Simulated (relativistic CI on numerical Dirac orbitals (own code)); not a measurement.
**Inner-shell lines of Pr LIII**

Computed by Dirac-Coulomb-Breit CI, orbitals from a KLI potential per configuration, model QED (radiative potential, 1s self-energy scaled to tabulated hydrogen-like ionisation energies), unscaled Slater integrals (own radial code, finite nucleus).

Configurations in the expansion: 1s²2s²2p³, 1s2s²2p⁴, 1s2s²2p³3p, 1s²2s2p⁴, 1s2s2p⁵, 1s2s2p⁴3p. Levels of other configurations are missing.

The table holds the strongest lines. The upper levels have an inner-shell vacancy. Auger decay, open to those above the ionisation limit, is not computed, and radiative decays to configurations outside the model are missing too. Absolute energies can be off by a few tenths of a per cent, so close lines can change order. LS names give the leading component, which can be well under half, for lower levels too. Brackets number the levels in order of energy.

```csv
λ (Å),Upper,Lower,A (s⁻¹),gA (s⁻¹)
0.345563,1s2s2p⁵ ⁴P°5/2 [21],1s²2s2p⁴ ²D5/2 [10],2.67e+15,1.60e+16
0.345316,1s2s²2p⁴ ⁴P5/2 [14],1s²2s²2p³ ²D°5/2 [3],2.93e+15,1.76e+16
0.345219,1s2s2p⁵ ⁴P°5/2 [21],1s²2s2p⁴ ⁴P3/2 [9],3.46e+15,2.08e+16
0.345166,1s2s2p⁵ ²P°3/2 [27],1s²2s2p⁴ ²S1/2 [13],4.43e+15,1.77e+16
0.345109,1s2s²2p⁴ ⁴P5/2 [14],1s²2s²2p³ ⁴S°3/2 [2],3.66e+15,2.20e+16
0.345065,1s2s²2p⁴ ²D5/2 [18],1s²2s²2p³ ²P°3/2 [8],4.62e+15,2.77e+16
0.345063,1s2s²2p⁴ ²S1/2 [16],1s²2s²2p³ ²P°1/2 [4],6.78e+15,1.36e+16
0.344877,1s2s²2p⁴ ²P3/2 [15],1s²2s²2p³ ²D°5/2 [3],5.60e+15,2.24e+16
0.344271,1s2s2p⁵ ²P°3/2 [24],1s²2s2p⁴ ²D5/2 [10],3.18e+15,1.27e+16
0.340608,1s2s2p⁵ ⁴P°3/2 [22],1s²2s2p⁴ ²S1/2 [6],3.73e+15,1.49e+16
0.340518,1s2s²2p⁴ ⁴P5/2 [14],1s²2s²2p³ ²P°3/2 [1],2.39e+15,1.43e+16
0.340409,1s2s2p⁵ ⁴P°5/2 [21],1s²2s2p⁴ ⁴P5/2 [5],6.70e+15,4.02e+16
0.340273,1s2s²2p⁴ ²P1/2 [19],1s²2s²2p³ ²P°1/2 [4],4.72e+15,9.44e+15
0.340232,1s2s2p⁵ ²P°1/2 [23],1s²2s2p⁴ ²P3/2 [7],1.18e+16,2.36e+16
0.340213,1s2s2p⁵ ²P°1/2 [23],1s²2s2p⁴ ²S1/2 [6],4.06e+15,8.12e+15
0.340187,1s2s²2p⁴ ⁴P3/2 [17],1s²2s²2p³ ²D°5/2 [3],2.08e+15,8.31e+15
0.340091,1s2s²2p⁴ ²P3/2 [15],1s²2s²2p³ ²P°3/2 [1],1.28e+16,5.11e+16
0.340074,1s2s²2p⁴ ²D5/2 [18],1s²2s²2p³ ²D°5/2 [3],6.51e+15,3.90e+16
0.340069,1s2s²2p⁴ ²D3/2 [20],1s²2s²2p³ ²P°1/2 [4],4.21e+15,1.68e+16
0.339996,1s2s2p⁵ ²P°3/2 [27],1s²2s2p⁴ ²D5/2 [10],1.02e+16,4.06e+16
0.339987,1s2s²2p⁴ ⁴P3/2 [17],1s²2s²2p³ ⁴S°3/2 [2],5.24e+15,2.10e+16
0.33991,1s2s²2p⁴ ²S1/2 [16],1s²2s²2p³ ²P°3/2 [1],6.58e+15,1.32e+16
0.339902,1s2s2p⁵ ²P°3/2 [24],1s²2s2p⁴ ²P3/2 [7],5.72e+15,2.29e+16
0.339876,1s2s2p⁵ ⁴P°3/2 [22],1s²2s2p⁴ ⁴P5/2 [5],9.10e+15,3.64e+16
0.339862,1s2s2p⁵ ⁴P°1/2 [26],1s²2s2p⁴ ⁴P3/2 [9],1.17e+16,2.35e+16
0.339711,1s2s²2p⁴ ²P1/2 [19],1s²2s²2p³ ⁴S°3/2 [2],1.06e+16,2.11e+16
0.339707,1s2s²2p⁴ ²D3/2 [20],1s²2s²2p³ ²D°5/2 [3],8.67e+15,3.47e+16
0.339687,1s2s²2p⁴ ⁴P1/2 [25],1s²2s²2p³ ²P°3/2 [8],1.37e+16,2.75e+16
0.339674,1s2s2p⁵ ²P°1/2 [28],1s²2s2p⁴ ²D3/2 [12],6.73e+15,1.35e+16
0.339507,1s2s²2p⁴ ²D3/2 [20],1s²2s²2p³ ⁴S°3/2 [2],2.01e+15,8.05e+15
0.294482,1s2s²2p³3p ²F7/2 [42],1s²2s²2p³ ²D°5/2 [3],9.92e+14,7.94e+15
0.293782,1s2s2p⁴3p ⁴P°5/2 [83],1s²2s2p⁴ ⁴P5/2 [5],1.75e+15,1.05e+16
0.293188,1s2s²2p³3p ²D5/2 [61],1s²2s²2p³ ²D°5/2 [3],1.86e+15,1.11e+16
0.293101,1s2s²2p³3p ⁴P5/2 [60],1s²2s²2p³ ⁴S°3/2 [2],1.52e+15,9.14e+15
0.293054,1s2s²2p³3p ²F7/2 [64],1s²2s²2p³ ²D°5/2 [3],1.59e+15,1.27e+16
```

Cost: the run behind this took 0.79 s on one thread (processor not recorded).
